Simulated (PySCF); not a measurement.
**Question.** What does the GFN2-xTB structure of InChI=1S/C2H6F2OSi/c3-2(4)1-5-6/h2H,1H2,6H3 look like in three dimensions?

**Answer.** 
```xyz
12
C2H6F2OSi angstrom
F     -1.0348    1.6004    0.2338
C     -1.4066    0.4508   -0.3774
F     -2.7485    0.3602   -0.2295
C     -0.7157   -0.7524    0.2601
O      0.5823   -0.8918   -0.1919
Si     1.8736    0.0775    0.0621
H     -1.1781    0.5459   -1.4487
H     -1.2780   -1.6502   -0.0199
H     -0.7497   -0.6319    1.3501
H      2.8709   -0.7770   -0.5577
H      1.7148    1.3711   -0.6025
H      2.0709    0.2968    1.4953
```

Any rigid rotation of these coordinates is as good. Atoms count from 1 in this order. Si6 (oxygen-bound silicon) is distorted tetrahedral (angles from 97.3° to 114.4°). Of the pairs four or more bonds apart, F1···Si6 is among the closest relative to their van der Waals radii: 3.29 Å, 92 % of the sum of Bondi's values.

Bonds between heavy atoms (Å): F1–C2 1.354, C2–F3 1.353, C2–C4 1.527, C4–O5 1.382, O5–Si6 1.634.

Structure optimised with GFN2-xTB, isolated species.

Point group: C1 (no symmetry element, even within 0.4 Å). Not checked by GFN2-xTB frequencies. The numbers are those of one conformer (F1–C2–C4–O5 -80°, C2–C4–O5–Si6 67°).

The numbers are calculated, not measured.

The TDDFT wB97X-D/def2-SVPD run behind this (12 atoms in its input) took 27 s (wall time) on one thread (processor not recorded).
